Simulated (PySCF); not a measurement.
HO3S, charge -1, multiplicity 1. Atoms are numbered in the order given.

```xyz
5

O     -0.3014     1.3859     0.1364
S     -0.2235    -0.0418    -0.3664
O     -0.9358    -0.9959     0.5495
O      1.4750    -0.3536    -0.0252
H      1.6739     0.3769     0.5777
```
Charge -1, spin multiplicity 1.

Coordinates come from a PBE0-D3(BJ)/def2-SVPD optimisation. The multiplicity is an assumed one; other spin states were not compared. The isomer is the one that the SMILES or the coordinates give; other isomers of the formula were not compared. One conformer was computed; it need not be the lowest.

Method: PySCF with HF/def2-TZVPD.

Mulliken values depend strongly on the basis, most of all with diffuse functions as here. ESP charges are fitted to the potential on shells at 1.4 to 2.0 van der Waals radii. Atomic charges (e):

```tsv
atom	ESP fit	Mulliken	IAO	meta-Löwdin
O1	-0.59	-0.77	-1.08	-1.01
S2	0.34	0.74	1.66	1.49
O3	-0.52	-0.71	-1.07	-0.99
O4	-0.65	-0.57	-0.85	-0.80
H5	0.42	0.31	0.34	0.32
```
